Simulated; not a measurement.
Reaction (formal exchange of groups at a B–Si bond): `B[SiH](C)Cl` + `[CH3][SnH2][Cl]` → `B[CH2][SnH2][Cl]` + `C[SiH2]Cl`

Isolated molecules relaxed with PBE0-D4/def2-TZVP; ΔE leaves out vibrations. CCSD(T)/CBS adds triple-zeta CCSD(T) − MP2 to the extrapolated MP2 energy (def2 sets, frozen cores). DFT in def2-TZVPP. B3LYP here is the variant with VWN-RPA as its local correlation; programs differ in this. def2 core potentials past Kr. For Sn outer-core shells are correlated without core-valence functions, which leaves a few kJ/mol of doubt a bond. One conformer a species, not always the lowest.

| level | ΔE (kJ/mol) | difference from CCSD(T)/CBS |
| --- | --- | --- |
| PBE-D4 | -50.9 | 5.1 |
| r2SCAN-D4 | -54.7 | 1.3 |
| PBE0-D4 | -51.9 | 4.1 |
| B3LYP-D4 | -52.5 | 3.5 |
| ωB97X-V | -50.3 | 5.7 |
| ωB97M-V | -57.1 | -1.1 |
| B2PLYP | -55.2 | 0.8 |
| PBE | -50.4 | 5.6 |
| r2SCAN | -54.6 | 1.4 |
| PBE0 | -51.6 | 4.4 |
| B3LYP | -51.8 | 4.2 |
| HF/def2-TZVPP | -48.5 | 7.5 |
| MP2/def2-TZVPP | -62.2 | -6.2 |
| SCS-MP2/def2-TZVPP | -58.4 | -2.4 |
| CCSD/def2-TZVPP | -53.4 | 2.6 |
| CCSD(T)/def2-TZVPP | -55.2 | 0.8 |
| HF/def2-QZVPP | -49.2 | 6.8 |
| MP2/def2-QZVPP | -62.9 | -6.9 |
| SCS-MP2/def2-QZVPP | -58.9 | -2.9 |
| HF/CBS(def2) | -49.3 | 6.7 |
| MP2/CBS(def2) | -63.0 | -7.0 |
| CCSD/CBS(def2) | -54.1 | 1.9 |
| CCSD(T)/CBS | -56.0 | 0 |

Largest T1 diagnostic among the species: 0.012.

In def2-TZVPP, CCSD(T) changes the Hartree–Fock value by −6.7 kJ/mol (the triples alone add −1.8 kJ/mol) and MP2 changes it by −13.7 kJ/mol.

CCSD(T)/CBS has its own doubt, a few kJ/mol and more with outer-core shells, so smaller differences from it don't rank the levels.

Wall-clock times of runs on species here (8 to 10 atoms): PBE-D4/def2-TZVPP single point (4 runs), 1.8 to 3.5 s each on 2 to 4 threads; r2SCAN-D4/def2-TZVPP single point (4 runs), 5 to 6.5 s each on 2 to 4 threads; MP2/def2-QZVPP single point (4 runs), 12 to 27 s each on 2 to 4 threads; PBE0-D4/def2-TZVP vibrational analysis (3 runs), 74 s to 2.7 min each on 2 threads. They ran on Arm Neoverse V1 or Arm Neoverse V2 (where recorded). Some hosts were shared, so the times are rough. The program was a development build.
